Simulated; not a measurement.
Consider the substitution at a C–C bond: `C=CCOC(C)=O` + `F[Si](F)(F)S` → `C=CS[Si](F)(F)F` + `COC(C)=O`.

Computed with an electronic-structure code on PBE0-D4/def2-TZVP structures; ΔE is electronic, products minus reactants. CCSD(T)/CBS adds triple-zeta CCSD(T) − MP2 to the extrapolated MP2 energy (def2 sets, frozen cores). Functionals use def2-TZVPP. B3LYP here is the variant with VWN-RPA as its local correlation; programs differ in this. Each species was taken in one conformer, which may not be the lowest.

`C=CCOC(C)=O`:

```xyz
15

C     1.175    2.328    1.191
C     1.019    1.306    0.363
C     0.812   -0.095    0.823
O    -0.451   -0.619    0.384
C    -0.491   -1.097   -0.869
C    -1.857   -1.612   -1.201
O     0.455   -1.102   -1.611
H     1.350    3.333    0.825
H     1.139    2.195    2.268
H     1.059    1.452   -0.712
H     1.606   -0.745    0.447
H     0.779   -0.148    1.911
H    -2.582   -0.798   -1.134
H    -1.856   -2.026   -2.206
H    -2.156   -2.373   -0.479
```

`F[Si](F)(F)S`:

```xyz
6

F     1.522    1.113   -0.430
Si    0.181    0.301   -0.317
F     0.042   -0.618   -1.587
F    -1.023    1.312   -0.378
S     0.245   -0.783    1.467
H    -0.967   -1.324    1.245
```

`C=CS[Si](F)(F)F`:

Cartesian coordinates in Å:
```
C -0.283 1.541 0.933
C -0.954 0.857 0.021
S -1.274 -0.895 0.146
Si 0.590 -1.492 -0.570
F 1.780 -1.079 0.377
F 0.597 -3.061 -0.694
F 0.924 -0.880 -1.983
H -0.139 2.610 0.816
H 0.143 1.066 1.808
H -1.384 1.332 -0.854
```

`COC(C)=O`:

Z-matrix (Å, degrees):
```
C
O 1 1.423
H 1 1.088 2 105.9
H 1 1.091 2 110.7 3 119.7
H 1 1.091 2 110.7 3 -119.7
C 2 1.341 1 115.2 3 180.0
O 6 1.201 2 123.3 1 -0.0
C 6 1.498 2 111.1 1 180.0
H 8 1.087 6 109.5 2 179.6
H 8 1.092 6 109.9 2 -59.4
H 8 1.092 6 109.9 2 58.5
```

| level | ΔE (kcal/mol) | difference from CCSD(T)/CBS |
| --- | --- | --- |
| PBE-D4 | 2.9 | -1.4 |
| B3LYP-D4 | 3.2 | -1.1 |
| B3LYP | 4.3 | 0.0 |
| HF/def2-TZVPP | 5.5 | 1.2 |
| MP2/def2-TZVPP | 4.1 | -0.2 |
| CCSD/def2-TZVPP | 5.3 | 1.0 |
| CCSD(T)/def2-TZVPP | 4.9 | 0.6 |
| MP2/def2-QZVPP | 3.8 | -0.5 |
| SCS-MP2/def2-QZVPP | 3.9 | -0.4 |
| CCSD/CBS(def2) | 4.7 | 0.4 |
| CCSD(T)/CBS | 4.3 | 0 |

Largest T1 diagnostic among the species: 0.014.

The D4 term adds −1.1 kcal/mol with B3LYP and −0.5 kcal/mol with PBE0; it sums over pairs of atoms, weighted by their polarisabilities, and B3LYP, whose exchange is more repulsive, gets the larger term.

CCSD(T)/CBS has its own doubt, a few kJ/mol and more with outer-core shells, so smaller differences from it don't rank the levels.

Wall-clock times of runs on species here (6 to 15 atoms): PBE0-D4/def2-TZVPP single point (4 runs), 2.1 to 3.7 s each on 2 to 4 threads, plus one NVIDIA H100 GPU for 2 of the runs; B3LYP-D4/def2-TZVPP single point (4 runs), 2.9 to 6 s each on 2 to 4 threads, plus one NVIDIA H100 GPU for 2 of the runs; PBE0-D4/def2-TZVP relaxation (4 runs), 26 to 79 s each on 2 to 4 threads, plus one NVIDIA H100 GPU for 2 of the runs; PBE0-D4/def2-TZVP vibrational analysis (2 runs), 1.7 to 2.2 min each on 2 to 4 threads. They ran on AMD EPYC 7R13 or Arm Neoverse V1 (where recorded). Some hosts and some GPUs were shared, and the program was a development build.
